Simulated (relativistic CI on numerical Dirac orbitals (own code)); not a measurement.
## Energy levels of Bh LV

Method of calculation: Dirac-Coulomb-Breit CI, KLI orbitals optimised for each configuration, a model potential for QED, unscaled Slater integrals (own radial code, finite nucleus).

Configuration list (outside the closed core [Ar] 3d10): 4s²4p⁶4d¹⁰4f⁷, 4s²4p⁶4d⁹4f⁸, 4s²4p⁶4d¹⁰4f⁶5s, 4s²4p⁵4d¹⁰4f⁸, 4s²4p⁶4d¹⁰4f⁵5s², 4s²4p⁶4d¹⁰4f⁶5p, 4s4p⁶4d¹⁰4f⁸, 4s²4p⁶4d¹⁰4f⁶6s, 4p⁶4d¹⁰4f⁹, 4p⁶4d¹⁰4f⁷5s². Levels of other configurations are missing.

The lowest level is 4s²4p⁶4d¹⁰4f⁷ ⁴D°7/2, with 21 % of that term; Hund's rules for 4s²4p⁶4d¹⁰4f⁷ give ⁸S° with J = 7/2, of which the calculation keeps J, while another term leads.

```csv
No.,Configuration,Term,J,E (eV),%,Lifetime (s),jj configuration (%)
1,4s²4p⁶4d¹⁰4f⁷,⁴D°,7/2,0.0000,21,,4f7/2 (93)
2,4s²4p⁶4d¹⁰4f⁷,⁶P°,7/2,23.6673,24,2.98e-06,4f5/2^5 4f7/2^2 (86)
3,4s²4p⁶4d¹⁰4f⁷,⁴H°,9/2,31.1038,23,4.06e-06,4f5/2^5 4f7/2^2 (98)
4,4s²4p⁶4d¹⁰4f⁷,⁴F°,5/2,31.2360,21,2.08e-06,4f5/2^5 4f7/2^2 (96)
5,4s²4p⁶4d¹⁰4f⁷,⁴K°,17/2,32.8408,29,,4f5/2^5 4f7/2^2 (97)
6,4s²4p⁶4d¹⁰4f⁷,²H°,11/2,35.8285,20,1.34e-03,4f5/2^5 4f7/2^2 (95)
7,4s²4p⁶4d¹⁰4f⁷,²F°,7/2,36.0115,16,2.88e-05,4f5/2^5 4f7/2^2 (90)
8,4s²4p⁶4d¹⁰4f⁷,²I°,13/2,36.6301,24,3.56e-01,4f5/2^5 4f7/2^2 (96)
9,4s²4p⁶4d¹⁰4f⁷,⁴S°,3/2,38.1842,20,2.91e-04,4f5/2^5 4f7/2^2 (88)
10,4s²4p⁶4d¹⁰4f⁷,²G°,9/2,38.6120,18,4.03e-05,4f5/2^5 4f7/2^2 (95)
11,4s²4p⁶4d¹⁰4f⁷,⁴I°,15/2,39.9555,21,5.41e-04,4f5/2^5 4f7/2^2 (92)
12,4s²4p⁶4d¹⁰4f⁷,⁴H°,11/2,42.8799,20,3.20e-04,4f5/2^5 4f7/2^2 (92)
13,4s²4p⁶4d¹⁰4f⁷,⁴D°,5/2,43.5547,20,2.72e-05,4f5/2^5 4f7/2^2 (90)
14,4s²4p⁶4d¹⁰4f⁷,⁴H°,13/2,45.0841,20,7.35e-04,4f5/2^5 4f7/2^2 (93)
15,4s²4p⁶4d¹⁰4f⁷,⁴F°,7/2,46.3982,20,4.69e-05,4f5/2^5 4f7/2^2 (90)
16,4s²4p⁶4d¹⁰4f⁷,⁴D°,3/2,48.0637,30,6.68e-05,4f5/2^5 4f7/2^2 (85)
17,4s²4p⁶4d¹⁰4f⁷,⁴D°,1/2,50.7125,59,2.16e-03,4f5/2^5 4f7/2^2 (86)
18,4s²4p⁶4d¹⁰4f⁷,²G°,9/2,51.0387,22,1.87e-04,4f5/2^5 4f7/2^2 (88)
19,4s²4p⁶4d¹⁰4f⁷,⁸S°,7/2,52.5037,30,1.34e-06,4f5/2^4 4f7/2^3 (78)
20,4s²4p⁶4d¹⁰4f⁷,⁶D°,9/2,58.3791,26,2.02e-06,4f5/2^4 4f7/2^3 (96)
21,4s²4p⁶4d¹⁰4f⁷,²F°,5/2,58.9017,33,1.31e-05,4f5/2^5 4f7/2^2 (68)
22,4s²4p⁶4d¹⁰4f⁷,⁶I°,17/2,59.7525,33,2.98e-06,4f5/2^4 4f7/2^3 (96)
23,4s²4p⁶4d¹⁰4f⁷,⁶P°,5/2,60.8875,34,1.31e-06,4f5/2^4 4f7/2^3 (87)
24,4s²4p⁶4d¹⁰4f⁷,⁶I°,11/2,61.1409,36,2.96e-06,4f5/2^4 4f7/2^3 (94)
25,4s²4p⁶4d¹⁰4f⁷,⁶D°,7/2,62.5059,26,2.15e-06,4f5/2^4 4f7/2^3 (90)
26,4s²4p⁶4d¹⁰4f⁷,⁶I°,15/2,62.5190,33,3.91e-06,4f5/2^4 4f7/2^3 (90)
27,4s²4p⁶4d¹⁰4f⁷,⁶I°,13/2,62.8800,38,4.15e-06,4f5/2^4 4f7/2^3 (91)
28,4s²4p⁶4d¹⁰4f⁷,²O°,23/2,64.1352,44,,4f5/2^4 4f7/2^3 (99)
29,4s²4p⁶4d¹⁰4f⁷,⁴N°,19/2,64.3233,30,7.21e-06,4f5/2^4 4f7/2^3 (99)
30,4s²4p⁶4d¹⁰4f⁷,⁶D°,3/2,64.4808,17,1.41e-06,4f5/2^4 4f7/2^3 (95)
31,4s²4p⁶4d¹⁰4f⁷,⁶D°,1/2,66.0546,47,2.25e-06,4f5/2^4 4f7/2^3 (90)
32,4s²4p⁶4d¹⁰4f⁷,⁴H°,13/2,66.1019,30,3.21e-06,4f5/2^4 4f7/2^3 (98)
33,4s²4p⁶4d¹⁰4f⁷,⁴K°,11/2,66.6984,23,2.14e-06,4f5/2^4 4f7/2^3 (97)
34,4s²4p⁶4d¹⁰4f⁷,⁴G°,9/2,66.7238,24,3.15e-06,4f5/2^4 4f7/2^3 (95)
35,4s²4p⁶4d¹⁰4f⁷,⁶G°,7/2,66.8560,29,1.48e-06,4f5/2^4 4f7/2^3 (97)
36,4s²4p⁶4d¹⁰4f⁷,²N°,21/2,67.3574,28,3.42e-03,4f5/2^4 4f7/2^3 (98)
37,4s²4p⁶4d¹⁰4f⁷,⁶P°,3/2,67.8681,32,2.90e-06,4f5/2^4 4f7/2^3 (78)
38,4s²4p⁶4d¹⁰4f⁷,⁴L°,15/2,68.3927,29,4.12e-06,4f5/2^4 4f7/2^3 (95)
39,4s²4p⁶4d¹⁰4f⁷,⁴H°,11/2,68.6005,34,4.47e-06,4f5/2^4 4f7/2^3 (98)
40,4s²4p⁶4d¹⁰4f⁷,²F°,5/2,68.8609,20,3.10e-06,4f5/2^4 4f7/2^3 (88)
41,4s²4p⁶4d¹⁰4f⁷,⁶G°,9/2,69.9402,18,3.17e-06,4f5/2^4 4f7/2^3 (94)
42,4s²4p⁶4d¹⁰4f⁷,⁶G°,11/2,70.5150,22,2.91e-06,4f5/2^4 4f7/2^3 (95)
43,4s²4p⁶4d¹⁰4f⁷,⁴G°,7/2,70.6833,35,4.34e-06,4f5/2^4 4f7/2^3 (95)
44,4s²4p⁶4d¹⁰4f⁷,⁴K°,15/2,70.7096,28,4.29e-06,4f5/2^4 4f7/2^3 (99)
45,4s²4p⁶4d¹⁰4f⁷,²I°,13/2,71.0682,16,4.99e-06,4f5/2^4 4f7/2^3 (95)
46,4s²4p⁶4d¹⁰4f⁷,⁴D°,5/2,71.2033,19,2.22e-06,4f5/2^4 4f7/2^3 (93)
47,4s²4p⁶4d¹⁰4f⁷,⁴I°,15/2,71.2910,26,6.55e-06,4f5/2^4 4f7/2^3 (98)
48,4s²4p⁶4d¹⁰4f⁷,²H°,9/2,71.5716,35,6.71e-06,4f5/2^4 4f7/2^3 (96)
49,4s²4p⁶4d¹⁰4f⁷,²M°,19/2,72.0320,32,8.87e-05,4f5/2^4 4f7/2^3 (98)
50,4s²4p⁶4d¹⁰4f⁷,²L°,17/2,72.0421,35,6.74e-05,4f5/2^4 4f7/2^3 (96)
51,4s²4p⁶4d¹⁰4f⁷,²I°,13/2,72.7650,44,2.32e-05,4f5/2^4 4f7/2^3 (98)
52,4s²4p⁶4d¹⁰4f⁷,⁴L°,17/2,72.9766,36,8.00e-06,4f5/2^4 4f7/2^3 (99)
53,4s²4p⁶4d¹⁰4f⁷,⁴H°,9/2,73.6089,28,3.06e-06,4f5/2^4 4f7/2^3 (96)
54,4s²4p⁶4d¹⁰4f⁷,⁴D°,3/2,73.6377,30,3.19e-06,4f5/2^4 4f7/2^3 (87)
55,4s²4p⁶4d¹⁰4f⁷,⁴H°,11/2,73.8983,27,4.99e-06,4f5/2^4 4f7/2^3 (94)
56,4s²4p⁶4d¹⁰4f⁷,⁴H°,13/2,73.9632,19,5.89e-06,4f5/2^4 4f7/2^3 (93)
57,4s²4p⁶4d¹⁰4f⁷,⁴F°,7/2,74.4994,23,4.99e-06,4f5/2^4 4f7/2^3 (92)
58,4s²4p⁶4d¹⁰4f⁷,⁴G°,5/2,75.0197,41,1.23e-05,4f5/2^4 4f7/2^3 (89)
59,4s²4p⁶4d¹⁰4f⁷,⁴D°,1/2,75.2125,52,2.66e-05,4f5/2^4 4f7/2^3 (89)
60,4s²4p⁶4d¹⁰4f⁷,⁴D°,3/2,75.5474,27,3.92e-06,4f5/2^4 4f7/2^3 (83)
61,4s²4p⁶4d¹⁰4f⁷,⁴H°,7/2,75.8793,26,3.99e-06,4f5/2^4 4f7/2^3 (92)
62,4s²4p⁶4d¹⁰4f⁷,²I°,11/2,77.1100,24,5.69e-06,4f5/2^4 4f7/2^3 (93)
63,4s²4p⁶4d¹⁰4f⁷,²I°,13/2,77.3339,20,3.62e-06,4f5/2^4 4f7/2^3 (95)
64,4s²4p⁶4d¹⁰4f⁷,⁴D°,5/2,77.3682,41,5.53e-06,4f5/2^4 4f7/2^3 (95)
65,4s²4p⁶4d¹⁰4f⁷,⁴K°,15/2,77.7611,29,8.79e-06,4f5/2^4 4f7/2^3 (97)
66,4s²4p⁶4d¹⁰4f⁷,²G°,7/2,77.8320,34,4.32e-06,4f5/2^4 4f7/2^3 (91)
67,4s²4p⁶4d¹⁰4f⁷,²L°,17/2,78.8820,29,8.08e-05,4f5/2^4 4f7/2^3 (94)
68,4s²4p⁶4d¹⁰4f⁷,⁴G°,9/2,78.9717,30,7.87e-06,4f5/2^4 4f7/2^3 (93)
69,4s²4p⁶4d¹⁰4f⁷,²M°,19/2,79.9710,42,7.64e-05,4f5/2^4 4f7/2^3 (93)
70,4s²4p⁶4d¹⁰4f⁷,⁴G°,11/2,81.0951,29,7.57e-06,4f5/2^4 4f7/2^3 (94)
```

Energies count from the lowest computed level; ° marks odd parity; lifetimes are radiative, by E1, M1, E2, M2 decay to levels of this space only; some are left blank where a channel outside the calculation adds to the decay or the decay crosses a small, uncertain gap. Filled j subshells are mostly left out of the jj labels.

The mean weight of the leading LS term, summed over parents, in these 70 levels is 29 %, and that of the leading jj configuration (from the same eigenvectors) 93 %, so jj coupling describes them better and the LS labels are nominal.

At this charge energies of transitions that change n are usually good to better than 1 %, and those within a shell (Δn = 0) to a few per cent.

LS names give the leading component of a level, which can be under half, so a name can repeat, a term be missing and a line seem to break the LS rules.

Time and hardware: the calculation behind this took 11 s on one thread (processor not recorded).
